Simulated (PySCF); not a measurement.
Family: adamantane-like sesquioxide and sesquichalcogenide cages. Gas-phase values, no solvent. Each species was relaxed from one start; no search for lower structures was made at this level. Multiplicities of some members were assumed. In the def2 sets, heavy atoms carry core potentials.

Calculation: ωB97X-D3(BJ)/def2-SVP // B3LYP-D3(BJ)/def2-SVP run with PySCF. Delta-SCF ions had no search for a lower state. 

| species | HOMO (eV) | vertical ionisation energy (Delta-SCF) (eV) |
|---|---|---|
| In4O6 | -10.01 | – |
| Al4O6 | -10.42 | – |
| Sb4S6 | -9.37 | 9.19 |
| Y4O6 | -8.32 | 7.98 |
